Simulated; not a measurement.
`C[SiH2]C(=O)O` → `C=C[SiH](O)O`  (isomerisation)

Program: an electronic-structure code. Geometries: PBE0-D4/def2-TZVP. ΔE: electronic, gas phase. CCSD(T)/CBS is the MP2 limit (def2-TZVPP, def2-QZVPP) plus CCSD(T) − MP2 in def2-TZVPP, frozen cores. Functionals use def2-TZVPP. B3LYP here is the variant with VWN-RPA as its local correlation; programs differ in this. HSE06 is defined as in plane-wave codes. One conformer a species, not always the lowest.

Question: Is it downhill or uphill in electronic energy at CCSD(T)/CBS, and by how much? (An estimate is asked.)

Answer: the program gave: Downhill: ΔE = -2.06 eV.

Question: What do these levels give: HSE06-D4, CAM-B3LYP-D4, PBE, r2SCAN, B3LYP, r2SCANh, BHLYP, RPA@PBE/def2-TZVPP, HF/def2-TZVPP, SCS-MP2/def2-TZVPP, MP2/CBS(def2), CCSD/CBS(def2)? (Best estimate.)

Answer: Computed: HSE06-D4 -1.70, CAM-B3LYP-D4 -1.88, PBE -1.52, r2SCAN -1.76, B3LYP -1.81, r2SCANh -1.81, BHLYP -2.00, RPA@PBE/def2-TZVPP -1.83, HF/def2-TZVPP -2.06, SCS-MP2/def2-TZVPP -2.02, MP2/CBS(def2) -2.13, CCSD/CBS(def2) -2.11 eV.

Largest T1 diagnostic among the species: 0.015.

From PBE to PBE0 (25 % exact exchange), in def2-TZVPP and without D4, ΔE moves by −0.18 eV. Leaving LDA and LC-ωPBE aside and taking each functional with its dispersion term where it has one, the values, not all of them listed here, spread over 0.50 eV, from BHLYP-D4 to revPBE-D4. LDA lies −0.06 eV from PBE without D4.

Wall times of runs on species here (11 atoms): revPBE-D4/def2-TZVPP single point (2 runs), 1.7 to 1.8 s each; PBE0-D4/def2-TZVPP single point (2 runs), 2.5 to 2.6 s each; MP2/def2-QZVPP single point (2 runs), 20 to 22 s each; CCSD(T)/def2-TZVPP single point (2 runs), 2.3 to 2.5 min each. They ran on 4 threads of Arm Neoverse V1 or Arm Neoverse V2. The hosts were shared, so the times are rough. The program was a development build.
